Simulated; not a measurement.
Reactions of C₃H₆FNO (`CN1COC1F`).

Program: an electronic-structure code. Geometries: PBE0-D4/def2-TZVP. ΔE: electronic, gas phase. CBS: MP2 limit from def2 TZ/QZ plus the TZ coupled-cluster correction, frozen cores. This one scheme is used for every species, atoms too. DFT in def2-TZVPP. Open shells (•) are unrestricted, without spin–orbit coupling. Spin–orbit coupling would lower the free atoms: a little for C, F, O. For Ge outer-core shells are correlated without core-valence functions, so the limit isn't a true one: a few kJ/mol of doubt a bond, and 10 to 20 or more in all where bonds break to atoms. Scalar relativity is left out up to krypton. One conformer a species, not always the lowest.

```json
{"reaction": "`CN1COC1F` → 3 C• + F• + 6 H• + N• + O•", "MP2/CBS(def2) (kJ/mol)": "4835", "HF/CBS(def2) (kJ/mol)": "3259", "PBE-D4 (kJ/mol)": "4904", "CCSD(T)/CBS(def2) (kJ/mol)": "4722"}
{"reaction": "`CN1COC1F` + `C[O][GeH]([OH])[F]` → `C[O][GeH]([F])[O]C` + `FC1NCO1`", "MP2/CBS(def2) (kJ/mol)": "46", "HF/CBS(def2) (kJ/mol)": "31", "PBE-D4 (kJ/mol)": "40", "CCSD(T)/CBS(def2) (kJ/mol)": "42"}
{"reaction": "`CN1COC1F` → `[CH2]` (triplet) + `FC1NCO1`", "MP2/CBS(def2) (kJ/mol)": "431", "HF/CBS(def2) (kJ/mol)": "272", "PBE-D4 (kJ/mol)": "425", "CCSD(T)/CBS(def2) (kJ/mol)": "419"}
{"reaction": "`CN1COC1F` + `CC(=O)O` → `COC(C)=O` + `FC1NCO1`", "MP2/CBS(def2) (kJ/mol)": "30", "HF/CBS(def2) (kJ/mol)": "19", "PBE-D4 (kJ/mol)": "26", "CCSD(T)/CBS(def2) (kJ/mol)": "26"}
{"reaction": "`CN1COC1F` → `CC(F)OC=N`", "MP2/CBS(def2) (kJ/mol)": "-97", "HF/CBS(def2) (kJ/mol)": "-106", "PBE-D4 (kJ/mol)": "-94", "CCSD(T)/CBS(def2) (kJ/mol)": "-99"}
{"reaction": "`CN1COC1F` → `NC/C(O)=C\\F`", "MP2/CBS(def2) (kJ/mol)": "-37", "HF/CBS(def2) (kJ/mol)": "-21", "PBE-D4 (kJ/mol)": "-39", "CCSD(T)/CBS(def2) (kJ/mol)": "-38"}
{"reaction": "`CN1COC1F` → `CC(N)(F)C=O`", "MP2/CBS(def2) (kJ/mol)": "-108", "HF/CBS(def2) (kJ/mol)": "-107", "PBE-D4 (kJ/mol)": "-97", "CCSD(T)/CBS(def2) (kJ/mol)": "-106"}
```

Largest T1 diagnostic: 0.015, for `CC(=O)O`.

Wall times of runs on species here (3 to 13 atoms): PBE-D4/def2-TZVPP single point (10 runs), 0.5 to 3.5 s each on 2 to 4 threads, plus one NVIDIA H100 GPU for one of the runs; CCSD(T)/def2-TZVPP single point (10 runs), 1 s to 5.6 min each on 2 to 4 threads, plus one NVIDIA H100 GPU for 2 of the runs. They ran on various AMD EPYC, Arm Neoverse and Intel Xeon processors (where recorded). Some hosts and some GPUs were shared with other jobs. The program was a development build.
